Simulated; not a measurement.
Results of a calculation; reference values are marked as such.
Species: the krypton ion Kr+. Configuration: [Ar] 3d10 4s2 4p4.75 4d0.25 (fractional occupations, a model configuration). Level of theory: scalar-relativistic Kohn-Sham, PBEsol, spin-unpolarised, spherical densities, point nucleus (a radial shooting solver on a logarithmic mesh with Libxc functionals).

Local quantities along the radius. ELF = 1/(1 + alpha^2) is the electron localisation function; alpha = (tau - tau_W)/tau_unif compares the Pauli kinetic energy density with that of the uniform gas. tau is taken from the large components.

```
   r/bohr * ELF (the largest magnitude, 1, reaches the edge; | marks zero)
 0.001886 |                                                      *
 0.002556 |                                                      *
 0.003437 |                                                      *
 0.004658 |                                                      *
 0.006313 |                                                      *
 0.008555 |                                                      *
  0.01159 |                                                      *
  0.01559 |                                                      *
  0.02113 |                                                     *
  0.02863 |                                                   *
   0.0388 |                                        *
  0.05259 |                    *
  0.07127 |                 *
  0.09583 |                               *
   0.1299 |                                          *
    0.176 |                                    *
   0.2385 |               *
   0.3233 |                     *
   0.4346 |                                        *
   0.5891 |                                        *
   0.7983 |                     *
    1.082 |           *
    1.466 |                                     *
    1.971 |                                           *
    2.672 |                          *
    3.621 | *
    4.908 *
    6.651 *
    8.942 *
    12.12 *
```

On this mesh the ELF has minima near r = 0.061, 0.28, 1.1 bohr, which separate the shells, and maxima near 0.13 (0.78), 0.51 (0.78), 1.7 (0.80).

Self-consistent cycle (total energy in hartree, residual of the potential): 1: -2784.908952, 5e+00; 2: -2787.082767, 2e+00; 3: -2787.790139, 5e-01; 4: -2787.802014, 2e-01; 5: -2787.805447, 7e-02; 6: -2787.806039, 2e-02; 7: -2787.806065, 3e-03; 8: -2787.806063, 6e-05; 9: -2787.806062, 2e-06; 10: -2787.806062, 8e-07; 11: -2787.806062, 2e-06; 12: -2787.806062, 4e-08; 13: -2787.806062, 7e-09.

The run behind this took 0.12 s of wall time on one thread of Arm Neoverse V2. The host was shared with other jobs, which can slow a run.
